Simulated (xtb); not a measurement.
Someone meant to run GFN2-xTB with ALPB(water) run with xtb 6.7.1 on H4GeO4, charge +1, doublet, at a GFN2-xTB geometry (a state made from the parent by changing its charge; the spin is typed, not shown lowest).

Here is a job for xtb.
```
$ xtb mol.xyz --gfn 2 --chrg 2 --uhf 1 --alpb water --json

# file mol.xyz
9

O      0.34695276     1.42081914    -0.88142621
Ge     0.00000000    -0.00000000     0.00000000
O     -1.09352922     0.42616389     1.24040058
O     -0.68291413    -1.18704843    -1.02007830
O      1.42949059    -0.65993459     0.66110393
H     -0.19639553     1.79994032    -1.58416159
H     -0.86123764     0.81657735     2.09270052
H     -1.23581388    -1.92735190    -0.73892018
H      2.29344704    -0.68916578     0.23038125
```

It wrote (shortened):

```
   ID    Z sym.   atoms
    1    8 O      1, 3-5
    2   32 Ge     2
    3    1 H      6-9

           -------------------------------------------------
          |                Calculation Setup                |
           -------------------------------------------------

           -------------------------------------------------
          |                 G F N 2 - x T B                 |
           -------------------------------------------------

      * Solvation model:               ALPB
        Solvent                        water
        Parameter file                 internal GFN2-xTB/ALPB
        Dielectric constant                8.0200E+01
        Reference state                gsolv [1 M gas/solution]
        Free energy shift                  1.0808E-03 Eh       6.7819E-01 kcal/mol
        Temperature                        2.9815E+02 K
        Density                            1.0000E+00 kg/L
        Solvent mass                       1.8000E+01 g/mol
        Interaction kernel             P16
        Born radius scaling (c1)           1.4744E+00
        Born radii integrator          GBOBC
        Born offset                        0.0000E+00 a0       0.0000E+00 AA
        H-bond correction              true
        Ion screening                  false
        Surface tension                    1.0000E-05 Eh       1.5569E+01 dyn/cm
        Grid points                               230 per atom

          ...................................................
          :                      SETUP                      :
          :.................................................:
          :  # basis functions                  30          :
          :  # atomic orbitals                  29          :
          :  # shells                           15          :
          :  # electrons                        30          :
          :  max. iterations                   250          :
          :  Hamiltonian                  GFN2-xTB          :
          :  restarted?                      false          :
          :  GBSA solvation                   true          :
          :  PC potential                    false          :
          :  electronic temp.          300.0000000     K    :
          :  accuracy                    1.0000000          :
          :  -> integral cutoff          0.2500000E+02      :
          :  -> integral neglect         0.1000000E-07      :
          :  -> SCF convergence          0.1000000E-05 Eh   :
[...]
         :: total energy             -19.315022849750 Eh    ::
[...]
     3   8 O        1.587    -0.164    16.832     5.536
     4   8 O        1.587    -0.164    16.831     5.536
     5   8 O        1.587    -0.164    16.831     5.536
     6   1 H        0.806     0.549     0.286     0.840
     7   1 H        0.806     0.549     0.286     0.840
     8   1 H        0.806     0.549     0.286     0.840
     9   1 H        0.806     0.549     0.286     0.840

 Mol. C6AA /au·bohr⁶  :       1036.139065
 Mol. C8AA /au·bohr⁸  :      45603.741399
 Mol. α(0) /au        :         52.540906

Wiberg/Mayer (AO) data.
largest (>0.10) Wiberg bond orders for each atom

 ---------------------------------------------------------------------------
     #   Z sym  total        # sym  WBO       # sym  WBO       # sym  WBO
 ---------------------------------------------------------------------------
     1   8 O    2.126 --     2 Ge   1.137     6 H    0.671     3 O    0.157
     2  32 Ge   4.615 --     1 O    1.137     3 O    1.137     5 O    1.137
                             4 O    1.137
     3   8 O    2.126 --     2 Ge   1.137     7 H    0.671     1 O    0.157
     4   8 O    2.126 --     2 Ge   1.137     8 H    0.671     5 O    0.157
     5   8 O    2.126 --     2 Ge   1.137     9 H    0.671     4 O    0.157
     6   1 H    0.699 --     1 O    0.671
     7   1 H    0.699 --     3 O    0.671
     8   1 H    0.699 --     4 O    0.671
     9   1 H    0.699 --     5 O    0.671
 ---------------------------------------------------------------------------

Topologies differ in total number of bonds
Writing topology from bond orders to xtbtopo.mol

molecular dipole:
                 x           y           z       tot (Debye)
 q only:       -0.000       0.001      -0.000
   full:       -0.000       0.001      -0.000       0.002
molecular quadrupole (traceless):
                xx          xy          yy          xz          yz          zz
 q only:       -0.389      -0.659       0.976      -0.129       0.314      -0.587
  q+dip:       -0.229      -0.388       0.574      -0.076       0.184      -0.345
   full:       -0.131      -0.221       0.326      -0.044       0.104      -0.195

           -------------------------------------------------
          | TOTAL ENERGY              -19.315022849750 Eh   |
          | GRADIENT NORM               0.057363881681 Eh/α |
          | HOMO-LUMO GAP               0.000006888102 eV   |
           -------------------------------------------------

normal termination of xtb
```

Question: Diagnose this run.

Answer: The charge was typed as 2. The run ends without an error, but with the wrong result: -19.31502 Eh against -19.87240 Eh for the correct input (349.8 kcal/mol). Signs: printed gap 0.00 eV in place of 8.26 eV (in both runs the top occupied level is a partly filled degenerate pair, with 1.0 electron in each orbital at +2 and 1.5 at +1; xtb prints the gap within the pair at +2, and from the pair to the first empty level at +1); gradient norm 0.057 Eh/bohr in place of 0.016 Eh/bohr. Mend: --chrg 1.
```diff
-$ xtb mol.xyz --gfn 2 --chrg 2 --uhf 1 --alpb water --json
+$ xtb mol.xyz --gfn 2 --chrg 1 --uhf 1 --alpb water --json
```
